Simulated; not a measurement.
Two isomers of C2H6BN: A = `BN=CC`, B = `CB1CN1`.

Gas-phase electronic energies from the program, PBE0-D4/def2-TZVP geometries. CCSD(T)/CBS is the MP2 limit (def2-TZVPP, def2-QZVPP) plus CCSD(T) − MP2 in def2-TZVPP, frozen cores. DFT in def2-TZVPP.

A:

```xyz
10

B    -1.270    0.440    1.603
N    -0.603    0.410    0.428
C     0.020    0.368   -0.647
C     1.089   -0.623   -0.969
H    -0.833    1.106    2.499
H    -2.278   -0.197    1.714
H    -0.215    1.100   -1.430
H     2.025   -0.103   -1.197
H     1.248   -1.309   -0.138
H     0.817   -1.191   -1.863
```

B:

Z-matrix (Å, degrees):
```
C
B 1 1.548
H 1 1.094 2 110.2
H 1 1.094 2 110.2 3 116.7
H 1 1.092 2 113.2 3 -121.7
C 2 1.565 1 153.3 3 -58.4
N 2 1.347 1 146.7 3 121.8
H 6 1.091 2 121.7 1 -79.0
H 6 1.090 2 121.8 1 79.2
H 7 1.002 2 158.0 1 0.8
```

(1) Which isomer does CCSD(T)/CBS put lower? Give the gap. (An estimate is asked.)

(2) Give E(B) − E(A) in kJ/mol with CCSD(T)/def2-SVP, CCSD(T)/def2-TZVPP, ωB97M-V, HF/def2-TZVPP, PBE-D4, MP2/def2-TZVPP, PBE0-D4. (An estimate is asked.)

(3) Does the order hold for the free energy at 298.15 K (harmonic terms from PBE0-D4)? (Best estimate.)

Largest T1 diagnostic: 0.015.

Results:

(1) Computed: A, by 29.4 kJ/mol.

(2) The program gave: CCSD(T)/def2-SVP 41.3, CCSD(T)/def2-TZVPP 33.5, ωB97M-V 24.0, HF/def2-TZVPP 48.4, PBE-D4 32.3, MP2/def2-TZVPP 22.5, PBE0-D4 21.5. None reverses the order clearly.

(3) Computed: Yes: G(B) − G(A) = +34.9 kJ/mol.

From r2SCAN to r2SCAN0 (25 % exact exchange), in def2-TZVPP and without D4, E(B) − E(A) moves by −9.9 kJ/mol. Leaving LDA and LC-ωPBE aside and taking each functional with its dispersion term where it has one, the values, not all of them listed here, spread over 40.2 kJ/mol, from PBE-QIDH to BLYP-D4. LDA lies −13.3 kJ/mol from PBE without D4.

Wall-clock times of runs on species here (10 atoms): BLYP-D4/def2-TZVPP single point (2 runs), 1.8 to 2.4 s each; LC-wPBE/def2-TZVPP single point (2 runs), 2.1 to 2.7 s each; CCSD(T)/def2-SVP single point (2 runs), 2.5 to 3.4 s each; wB97M-V/def2-TZVPP single point (2 runs), 9 to 12 s each; MP2/def2-QZVPP single point (2 runs), 16 to 26 s each; PBE0-D4/def2-TZVP vibrational analysis (2 runs), 1.7 to 2 min each. They ran on 2 threads of Arm Neoverse V1 or Arm Neoverse V2. The hosts were shared, so the times are rough. The program was a development build.
